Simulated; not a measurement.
CClNSi, SMILES `N#C[Si]Cl` (charge 0, multiplicity 3).

Cartesian coordinates (Å):
```xyz
4

N     -2.0473    -0.2846    -0.0062
C     -0.9454     0.0766     0.0081
Si     0.7197     0.7555     0.0365
Cl     2.2731    -0.5475    -0.0384
```
Charge 0, spin multiplicity 3.

Q: Give the CASSCF energy and the corrected energy for frozen-core fic-MRCISD+Q@CASSCF(2e,2o)/cc-pVTZ // PBE0-D3(BJ)/def2-TZVP.

A: 
The CASSCF energy comes out as -840.7785 Ha and the corrected energy is -841.3924 Ha. The weight of the reference is 0.856.
